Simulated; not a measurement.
The plutonium ion Pu21+, configuration [Kr] 4d10 4f14 5s1 5p6 5d5 6d1 (not the ground configuration). All-electron calculation, scalar-relativistic Kohn-Sham, LDA (Slater exchange, Perdew-Wang correlation), spin-unpolarised, spherical densities, finite nucleus; Fermi nuclear charge, rms radius 5.8948 fm. Program: a radial shooting solver on a logarithmic mesh with Libxc functionals.

X-ray form factor f0, the Fourier transform of the density (f0(0) = 73):

sin(theta)/lambda (1/angstrom)  f0 (electrons)
0.05                                    72.758
0.1                                     72.044
0.15                                    70.898
0.2                                     69.377
0.25                                    67.549
0.3                                     65.489
0.4                                     60.943
0.5                                     56.198
0.6                                     51.557
0.8                                     43.228
1                                       36.514
1.25                                    30.054
1.5                                     25.035
2                                       18.155

Run time: the calculation behind this took 0.19 s (wall time) on one thread (processor not recorded).
